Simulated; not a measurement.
Reaction (cleavage of the Ga–P bond): `S[PH][GaH2]` + `OCC(F)(F)F` → `FC(F)(F)C[O][GaH2]` + `PS`

Program: an electronic-structure code. Geometries: PBE0-D4/def2-TZVP. ΔE: electronic, gas phase. CCSD(T)/CBS adds triple-zeta CCSD(T) − MP2 to the extrapolated MP2 energy (def2 sets, frozen cores). This one scheme is used for every species. DFT in def2-TZVPP. B3LYP here is the variant with VWN-RPA as its local correlation; programs differ in this. For Ga outer-core shells are correlated without core-valence functions, which leaves a few kJ/mol of doubt a bond. Scalar relativity is left out up to krypton. One conformer a species, not always the lowest. Close contacts that the SMILES don't draw, and that count in the energies: Ga···S 2.53 Å in `S[PH][GaH2]`.

(1) Is it downhill or uphill in electronic energy at CCSD(T)/CBS, and by how much? (Best estimate.)

(2) What do these levels give: LDA (SPW92), r2SCAN-D4, B3LYP-D4, CAM-B3LYP-D4, ωB97M-V, MP2/def2-TZVPP? (An estimate is asked.)

Largest T1 diagnostic among the species: 0.014.

Answers

(1) Computed: Downhill: ΔE = -9.3 kJ/mol.

(2) The program gave: LDA (SPW92) 8.9, r2SCAN-D4 -7.5, B3LYP-D4 -19.2, CAM-B3LYP-D4 -26.4, ωB97M-V -14.3, MP2/def2-TZVPP -12.5 kJ/mol.

In def2-TZVPP, CCSD(T) changes the Hartree–Fock value by +29.6 kJ/mol (the triples alone add +5.4 kJ/mol) and MP2 changes it by +31.3 kJ/mol. At CCSD(T), def2-SVP lies −15.4 kJ/mol from the extrapolated value and def2-TZVPP −4.8 kJ/mol. From BLYP to BHLYP (50 % exact exchange), in def2-TZVPP and without D4, ΔE moves by −4.7 kJ/mol.

Wall-clock times of runs on species here (5 to 11 atoms): PBE0-D4/def2-TZVPP single point (4 runs), 0.8 to 4.5 s each; B3LYP-D4/def2-TZVPP single point (4 runs), 1.2 to 9.1 s each; wB97M-V/def2-TZVPP single point (4 runs), 2.7 to 16 s each; PBE0-D4/def2-TZVP vibrational analysis (4 runs), 20 s to 4.6 min each. They ran on 2 to 4 threads of various AMD EPYC and Arm Neoverse processors. The hosts were shared with other jobs. The program was a development build.
